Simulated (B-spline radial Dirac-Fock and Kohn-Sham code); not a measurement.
**M4 emission of Th⁷⁺**

System: thorium as Th⁷⁺, [Xe] 4f14 5d10 6s2 6p3.

Method: independent-particle radiative and Coulomb Auger rates from relativistic LDA hole-state orbitals, with Dirac-Fock energies. Computed with a radial finite-basis atomic code.

```
       line  multipole  energy (eV)  width (meV)  share (%)
Mζ2 (M4-N2)         E1       2316.3         6.10       3.97
      M4-N3         E1       2520.1        0.559      0.364
 Mβ (M4-N6)         E1       3148.9          145       94.5
      M4-O2         E1            –         1.38      0.901
      M4-O3         E1       3306.3        0.128     0.0833
      M4-P2         E1       3479.1        0.155      0.101
```

The listed lines hold 100.0 % of the radiative rate. A dash stands for an energy that rests on an unreliable hole state. The radiative width is 0.154 eV in the length form and 0.155 eV in the velocity form; the two differ because the transition energies are not eigenvalue differences of the potential that gave the orbitals.
